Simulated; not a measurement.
Input (r2SCAN0/def2-TZVPD):

Input:
```yaml
crystal:
  periodic: [false, false, false]
  atoms:
    - {symbol: Si, position_ang: [0.03858894, 1.07081038, 0.72376411]}
    - {symbol: H, position_ang: [-0.40589420, 2.33326445, 0.05968674]}
    - {symbol: Si, position_ang: [-0.00464664, -0.97687689, -0.56564405]}
    - {symbol: H, position_ang: [0.89622569, -0.58553979, -1.66984495]}
    - {symbol: H, position_ang: [-1.44007183, -1.01126025, -0.91542632]}
    - {symbol: H, position_ang: [0.47454813, -2.05153326, 0.31190368]}
basis:
  gaussian:
    orbitals: def2-TZVPD
hamiltonian:
  xc: {name: r2SCAN0}
total_charge: 1
magnetization: {spin_polarized: true, initial_magnetization: 1}
output: {forces: true}
```

Output:

```
Functional definition: r2SCAN0
integrals: 0.04 GiB planned
796 factors; their error is unknown
mean field: 0.53 GiB planned
mean field evaluation 1: about -15806.9844 eV, gradient 1.4e1 eV
mean field evaluation 2: about -15807.7000 eV, gradient 1.1e1 eV
mean field evaluation 4: about -15808.5771 eV, gradient 3.7e-1 eV
mean field evaluation 8: about -15808.5849 eV, gradient 6.8e-2 eV
mean field evaluation 16: about -15808.5849 eV, gradient 5.8e-5 eV
mean field -15808.58491049 eV, -580.9547800166 hartree, gradient 5.8e-5 eV, S^2 0.757825; 1 other end points of the search recorded, 0 dependent functions left out
the calculation of the forces begins
reference -15808.58492213 eV, -580.9547804444 hartree; 16, 15 occupied and 106, 107 virtual orbitals, 796 factors
Total energy: -15808.58492213 eV, -580.9547804444 hartree
Atom 0 at     0.038589     1.070810     0.723764 Å, force    -0.050506    -0.094437    -0.209699 eV/Å
Atom 1 at    -0.405894     2.333264     0.059687 Å, force     0.039023    -0.078779     0.076391 eV/Å
Atom 2 at    -0.004647    -0.976877    -0.565644 Å, force     0.010283     0.158129     0.121077 eV/Å
Atom 3 at     0.896226    -0.585540    -1.669845 Å, force    -0.027709    -0.008075     0.026020 eV/Å
Atom 4 at    -1.440072    -1.011260    -0.915426 Å, force     0.038372     0.003967     0.004681 eV/Å
Atom 5 at     0.474548    -2.051533     0.311904 Å, force    -0.009462     0.019194    -0.018470 eV/Å
Dipole moment:     0.001846     0.339043     0.197040 e Å
```
